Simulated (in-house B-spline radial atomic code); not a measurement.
Ionisation energies along the 86-electron series, configuration 1s2 2s2 2p6 3s2 3p6 3d10 4s2 4p6 4d10 4f14 5s2 5p6 5d10 5f5/2(4) 6s2 6p1/2(2), as differences of self-consistent energies. Dirac energy differences include first-order Breit, QED and recoil terms. NIST's values go from ground level to ground level; the uncertainty of those that are theory runs from under 0.1 % in few-electron ions to several per cent in heavy many-electron ones. Computed with an all-electron radial atomic-structure program (B-spline basis): Dirac-Hartree-Fock, jj configuration that fills j = l - 1/2 first, finite nuclei.

A number in brackets counts the electrons of a j subshell.

```
  ion                   configuration after  ionisation energy (eV)  IE/(q+1)² (eV)  -ε less Coulomb ΔSCF (eV)  Breit and QED recoil part (eV)  tabulated value (eV)  computed minus tabulated (eV)
Cm10+  [Xe] 4f14 5d10 5f5/2(3) 6s2 6p1/2(2)                  155.19          1.2826                     1.3353                         0.13004                   167                         -11.81
Bk11+  [Xe] 4f14 5d10 5f5/2(3) 6s2 6p1/2(2)                  180.40          1.2528                     1.3541                         0.13497                   195                         -14.60
Cf12+  [Xe] 4f14 5d10 5f5/2(3) 6s2 6p1/2(2)                  206.95          1.2246                      1.372                         0.13867                   225                         -18.05
Es13+  [Xe] 4f14 5d10 5f5/2(4) 6s2 6p1/2(1)                  241.59          1.2326                          -                        -0.46179                   252                         -10.41
```

Timing: 8 timed runs behind this needed 1.2 to 1.8 s of wall time each (median 1.6 s), on one thread (processor not recorded).
